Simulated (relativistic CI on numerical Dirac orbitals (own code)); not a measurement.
## Line list: Forbidden lines, Og LXXVII

Calculated at this level of theory: Dirac-Coulomb-Breit CI, orbitals from a KLI potential per configuration, QED by a radiative potential, unscaled Slater integrals (own radial code, finite nucleus).

Configurations in the expansion (outside the closed core [Ar] 3d10): 4s²4p⁶4d⁶, 4s²4p⁶4d⁵4f, 4s²4p⁵4d⁷, 4s²4p⁴4d⁸, 4s4p⁶4d⁷, 4s4p⁶4d⁶4f, 4s²4p⁶4d⁵5s, 4p⁶4d⁸, 4s²4p⁶4d⁵5p, 4s²4p⁶4d⁴5s², 4s²4p⁶4d⁵5d, 4s²4p⁴4d⁷5s, 4s²4p⁶4d⁵6s, 4s4p⁶4d⁶5s, 4s4p⁶4d⁵5s², 4p⁶4d⁷5s. Levels of other configurations are missing.

| λ vac (Å) | Lower | Upper | Type | A (s⁻¹) | E lower (10³ cm⁻¹) | E upper (10³ cm⁻¹) |
| --- | --- | --- | --- | --- | --- | --- |
| 57.596 | 4s²4p⁶4d⁶ ³P2 [2] | 4s²4p⁶4d⁶ ³F3 [14] | M1 | 9.68e+06 | 49.1 | 1785.3 |
| 59.146 | 4s²4p⁶4d⁶ ⁵D1 [6] | 4s²4p⁶4d⁶ ³D1 [27] | M1 | 3.90e+07 | 1610.3 | 3301.0 |
| 59.198 | 4s²4p⁶4d⁶ ³F4 [1] | 4s²4p⁶4d⁶ ³D3 [10] | M1 | 1.78e+07 | 0.0 | 1689.3 |
| 59.317 | 4s²4p⁶4d⁶ ³G5 [7] | 4s²4p⁶4d⁶ ¹G4 [30] | M1 | 4.19e+07 | 1635.7 | 3321.6 |
| 60.193 | 4s²4p⁶4d⁶ ⁵D3 [4] | 4s²4p⁶4d⁶ ⁵D3 [22] | M1 | 5.44e+07 | 1581.1 | 3242.4 |
| 60.252 | 4s²4p⁶4d⁶ ⁵D4 [5] | 4s²4p⁶4d⁶ ⁵D3 [22] | M1 | 4.42e+07 | 1582.7 | 3242.4 |
| 60.518 | 4s²4p⁶4d⁶ ³F2 [9] | 4s²4p⁶4d⁶ ³F2 [31] | M1 | 3.58e+07 | 1676.8 | 3329.1 |
| 60.751 | 4s²4p⁶4d⁶ ³G5 [7] | 4s²4p⁶4d⁶ ¹I6 [25] | M1 | 1.37e+07 | 1635.7 | 3281.8 |
| 60.765 | 4s²4p⁶4d⁶ ⁵D4 [5] | 4s²4p⁶4d⁶ ³H4 [20] | M1 | 1.07e+08 | 1582.7 | 3228.4 |
| 60.864 | 4s²4p⁶4d⁶ ³H6 [8] | 4s²4p⁶4d⁶ ¹I6 [25] | M1 | 3.21e+07 | 1638.8 | 3281.8 |
| 60.968 | 4s²4p⁶4d⁶ ³P2 [2] | 4s²4p⁶4d⁶ ³D3 [10] | M1 | 8.67e+06 | 49.1 | 1689.3 |
| 60.980 | 4s²4p⁶4d⁶ ³D3 [10] | 4s²4p⁶4d⁶ ³F2 [31] | M1 | 2.16e+07 | 1689.3 | 3329.1 |
| 61.135 | 4s²4p⁶4d⁶ ³F4 [1] | 4s²4p⁶4d⁶ ³G5 [7] | M1 | 1.75e+07 | 0.0 | 1635.7 |
| 61.437 | 4s²4p⁶4d⁶ ³P2 [2] | 4s²4p⁶4d⁶ ³F2 [9] | M1 | 4.98e+07 | 49.1 | 1676.8 |
| 61.548 | 4s²4p⁶4d⁶ ³F2 [9] | 4s²4p⁶4d⁶ ³F3 [28] | M1 | 2.45e+07 | 1676.8 | 3301.5 |
| 61.588 | 4s²4p⁶4d⁶ ³G5 [7] | 4s²4p⁶4d⁶ ³H5 [23] | M1 | 2.18e+07 | 1635.7 | 3259.4 |
| 61.704 | 4s²4p⁶4d⁶ ³H6 [8] | 4s²4p⁶4d⁶ ³H5 [23] | M1 | 4.31e+07 | 1638.8 | 3259.4 |
| 62.025 | 4s²4p⁶4d⁶ ³D3 [10] | 4s²4p⁶4d⁶ ³F3 [28] | M1 | 3.63e+07 | 1689.3 | 3301.5 |
| 62.063 | 4s²4p⁶4d⁶ ⁵D3 [4] | 4s²4p⁶4d⁶ ⁵D2 [17] | M1 | 1.30e+08 | 1581.1 | 3192.4 |
| 62.379 | 4s²4p⁶4d⁶ ³P0 [3] | 4s²4p⁶4d⁶ ³P1 [12] | M1 | 3.78e+07 | 175.0 | 1778.1 |
| 62.731 | 4s²4p⁶4d⁶ ⁵D1 [6] | 4s²4p⁶4d⁶ ⁵D0 [18] | M1 | 1.97e+08 | 1610.3 | 3204.4 |
| 62.787 | 4s²4p⁶4d⁶ ³G5 [7] | 4s²4p⁶4d⁶ ³H4 [20] | M1 | 1.93e+07 | 1635.7 | 3228.4 |
| 63.181 | 4s²4p⁶4d⁶ ³F4 [1] | 4s²4p⁶4d⁶ ⁵D4 [5] | M1 | 8.12e+07 | 0.0 | 1582.7 |
| 63.208 | 4s²4p⁶4d⁶ ⁵D1 [6] | 4s²4p⁶4d⁶ ⁵D2 [17] | M1 | 4.37e+07 | 1610.3 | 3192.4 |
| 63.247 | 4s²4p⁶4d⁶ ³F4 [1] | 4s²4p⁶4d⁶ ⁵D3 [4] | M1 | 6.91e+07 | 0.0 | 1581.1 |
| 63.870 | 4s²4p⁶4d⁶ ³F2 [9] | 4s²4p⁶4d⁶ ⁵D3 [22] | M1 | 1.96e+07 | 1676.8 | 3242.4 |
| 64.051 | 4s²4p⁶4d⁶ ³P2 [2] | 4s²4p⁶4d⁶ ⁵D1 [6] | M1 | 9.48e+07 | 49.1 | 1610.3 |
| 65.272 | 4s²4p⁶4d⁶ ³P2 [2] | 4s²4p⁶4d⁶ ⁵D3 [4] | M1 | 2.59e+07 | 49.1 | 1581.1 |
| 65.719 | 4s²4p⁶4d⁶ ¹G4 [13] | 4s²4p⁶4d⁶ ³F3 [28] | M1 | 2.26e+07 | 1779.9 | 3301.5 |
| 67.588 | 4s²4p⁶4d⁶ ¹G4 [13] | 4s²4p⁶4d⁶ ³H5 [23] | M1 | 1.40e+07 | 1779.9 | 3259.4 |

Terms are leading LS components. Brackets give the number of a level in order of energy, since labels repeat. The list gives strong lines, with weight on those to low levels, among the lowest 200 of 2898 levels, so that lines to higher ones, which can be the strongest, are missing. Levels whose partners in the same complex of configurations lie outside the list can be far off, and so can their lines. Rates are taken at the computed energies, electric ones in the length gauge.

At this charge energies of transitions that change n are usually good to better than 1 %, and those within a shell (Δn = 0) to a few per cent.

LS names give the leading component of a level, which can be under half, so a name can repeat, a term be missing and a line seem to break the LS rules.

The calculation behind this took 3.5 s of wall time on one thread (processor not recorded).
